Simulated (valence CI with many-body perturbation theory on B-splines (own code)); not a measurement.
Level structure of Og XLVII

Computed by valence CI with perturbative core correlation (CI+MBPT): four valence electrons over a frozen Dirac-Fock core [Xe] 4f14, radial functions for each j: 9 s, 9 p, 10 d, 8 f, 5 g, 3 h, 1 i, with the one-electron correlation potential Σ1 (screened to all orders), the two-electron term Σ2, the three-electron term Σ3, Breit, model QED; selected single and double excitations, second order for the rest (own B-spline code, finite nucleus).

The last digits are not significant, and no measured levels were compared; by estimate large intervals hold to a few tenths of a per cent, small ones and those within an open d or f shell to about a per cent. The list stops below the first excitations out of the core. Only levels of the ground parity were solved; by the run's estimate the other parity begins above the list, which can be wrong where configurations are misplaced. The start configuration was taken from a lighter ion of the sequence.

Levels 1 to 19 of 19, with energies above the lowest level, (5d3/2^4) J=0. "Leading %" is the weight of the configuration and term that name the level; weights of strongly mixed levels are sums over their largest components and can fall short. In the jj column 3d3/2^4 stands for four electrons in 3d with j = 3/2. Lifetimes count E1, E2, E3, M1 and M2 decay at the calculated energies, and are blank where another channel may lead or the interval is too uncertain; long ones can be off by a factor of two.

| No. | Configuration | Term | J | E (eV) | Leading % | g | Lifetime | Leading jj |
| --- | --- | --- | --- | --- | --- | --- | --- | --- |
| 1 | 5d⁴ | ³P | 0 | 0.00 | 62 |  |  | 5d3/2^4 (100 %) |
| 2 | 5d⁴ | ⁵D | 1 | 52.02 | 52 | 1.496 | 594 ns | 5d3/2^3 5d5/2 (100 %) |
| 3 | 5d⁴ | ³F | 4 | 56.68 | 27 | 1.052 |  | 5d3/2^3 5d5/2 (100 %) |
| 4 | 5d⁴ | ⁵D | 2 | 57.82 | 22 | 1.171 | 101 μs | 5d3/2^3 5d5/2 (99 %) |
| 5 | 5d⁴ | ³F | 3 | 58.83 | 32 | 1.091 |  | 5d3/2^3 5d5/2 (99 %) |
| 6 | 5d⁴ | ⁵D | 2 | 106.97 | 62 | 1.356 | 365 ns | 5d3/2^2 5d5/2^2 (99 %) |
| 7 | 5d⁴ | ⁵D | 0 | 107.28 | 68 |  | 283 ns | 5d3/2^2 5d5/2^2 (99 %) |
| 8 | 5d⁴ | ³H | 4 | 108.66 | 41 | 1.134 | 592 ns | 5d3/2^2 5d5/2^2 (100 %) |
| 9 | 5d⁴ | ⁵D | 3 | 109.07 | 47 | 1.200 | 592 ns | 5d3/2^2 5d5/2^2 (99 %) |
| 10 | 5d⁴ | ³H | 5 | 110.65 | 65 | 1.086 | 1.24 μs | 5d3/2^2 5d5/2^2 (100 %) |
| 11 | 5d⁴ | ¹I | 6 | 112.05 | 57 | 1.066 |  | 5d3/2^2 5d5/2^2 (100 %) |
| 12 | 5d⁴ | ³D | 1 | 112.29 | 47 | 1.024 | 679 ns | 5d3/2^2 5d5/2^2 (99 %) |
| 13 | 5d⁴ | ³F | 3 | 113.13 | 45 | 1.040 | 978 ns | 5d3/2^2 5d5/2^2 (99 %) |
| 14 | 5d⁴ | ³G | 4 | 113.90 | 50 | 1.036 | 3.02 μs | 5d3/2^2 5d5/2^2 (100 %) |
| 15 | 5d⁴ | ³F | 2 | 114.23 | 35 | 1.066 | 1.94 μs | 5d3/2^2 5d5/2^2 (99 %) |
| 16 | 5d⁴ | ³F | 2 | 118.63 | 55 | 0.958 | 628 ns | 5d3/2^2 5d5/2^2 (99 %) |
| 17 | 5d⁴ | ³F | 4 | 120.35 | 64 | 1.170 | 2.27 μs | 5d3/2^2 5d5/2^2 (99 %) |
| 18 | 5d⁴ | ¹D | 2 | 125.01 | 55 | 1.076 | 11.1 μs | 5d3/2^2 5d5/2^2 (99 %) |
| 19 | 5d⁴ | ¹S | 0 | 131.18 | 60 |  | 2.96 μs | 5d3/2^2 5d5/2^2 (98 %) |

The ionisation energy to 5d³ ²D3/2 of the next ion comes out as 1884.5 eV. All 19 levels together are meant to be complete up to 148.80 eV.

The run behind this took 3.3 min of wall time on one thread of AMD EPYC 7R43 (Zen 3). The host was shared with other jobs.
